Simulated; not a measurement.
Question: The mean radii <r> (bohr) of the occupied orbitals of an atom or ion are listed with their occupations. Method: scalar-relativistic Kohn-Sham, LDA (Slater exchange, Perdew-Wang correlation), spin-polarised, spherical densities, point nucleus; computed with a radial shooting solver on a logarithmic mesh with Libxc functionals.

| orbital | occ. | <r> |
|---|---|---|
| 1s up | 1 | 0.01387 |
| 1s down | 1 | 0.01387 |
| 2s up | 1 | 0.05825 |
| 2s down | 1 | 0.05825 |
| 2p up | 3 | 0.05414 |
| 2p down | 3 | 0.05414 |
| 3s up | 1 | 0.1503 |
| 3s down | 1 | 0.1503 |
| 3p up | 3 | 0.1543 |
| 3p down | 3 | 0.1543 |
| 3d up | 5 | 0.1403 |
| 3d down | 5 | 0.1403 |
| 4s up | 1 | 0.3260 |
| 4s down | 1 | 0.3260 |
| 4p up | 3 | 0.3509 |
| 4p down | 3 | 0.3509 |
| 4d up | 5 | 0.3644 |
| 4d down | 5 | 0.3644 |
| 4f up | 7 | 0.3622 |
| 4f down | 7 | 0.3621 |
| 5s up | 1 | 0.6809 |
| 5s down | 1 | 0.6805 |
| 5p up | 3 | 0.7666 |
| 5p down | 3 | 0.7656 |
| 5d up | 5 | 0.9012 |
| 5d down | 5 | 0.8990 |
| 6s up | 1 | 1.457 |
| 6p up | 3 | 1.731 |
| 6p down | 3 | 1.736 |
| 5f up | 1 | 1.338 |
| 7s up | 1 | 2.997 |

Name the element and its charge. Open shells, if any, are filled with parallel spins first.

Answer: Z = 91, protactinium, charge +4: Pa4+ in [Xe] 4f14 5d10 5f1 6s1 6p6 7s1. The 1s radius gives Z: for a bare nucleus <r> = (2 gamma + 1)/(2Z) with gamma = sqrt(1 - (Z/c)^2), 0.01371 bohr for Z = 91, and screening makes it slightly larger (0.01387 here). The occupations add up to 87, and the charge is Z minus that.

Time and hardware: the run behind this needed 0.47 s of wall time on one thread of Arm Neoverse N1. The host was shared, so the time is rough.
